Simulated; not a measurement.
`[CH3][Al]([AlH2])[CH2]Cl` at its PBE0-D4/def2-TZVP geometry, where that method's forces vanish. The species carries charge 0 and has multiplicity 1.

```xyz
12

C    -0.2551    0.4087   -1.9755
Al   -0.1229   -0.0551   -0.0784
Al   -1.5279    0.8193    1.9148
C     1.3046   -1.3392    0.3936
Cl    2.2318    0.2305    0.6999
H    -0.5659    1.4453   -2.1296
H    -1.0005   -0.2246   -2.4703
H     0.6955    0.2576   -2.4950
H    -2.3721    2.1747    1.8703
H    -1.5779    0.0316    3.3051
H     1.3214   -1.8804    1.3363
H     1.8692   -1.8684   -0.3714
```

Problem. What forces (eV/Å) does r2SCAN-D4/def2-TZVPP give on these atoms in the Gaussian-basis code of the program? (Best estimate.)

Solution. Computed: 
```
C1   0.005 -0.008  0.038
Al2  0.019  0.021 -0.005
Al3 -0.028  0.012  0.027
C4  -0.142 -0.247 -0.046
Cl5  0.107  0.209  0.039
H6   0.003 -0.022 -0.025
H7   0.013  0.024 -0.014
H8  -0.020  0.005 -0.010
H9   0.013 -0.026  0.014
H10 -0.002  0.023 -0.020
H11  0.024  0.005 -0.018
H12  0.009  0.003  0.022
```

Wall times of runs on this molecule (12 atoms): PBE0-D4/def2-TZVPP single point, 7 s; r2SCAN-D4/def2-TZVPP single point, 11 s; PBE0-D4/def2-TZVP relaxation, 3.5 min. They ran on 4 threads of Arm Neoverse N1. The hosts were shared, and the program was a development build.
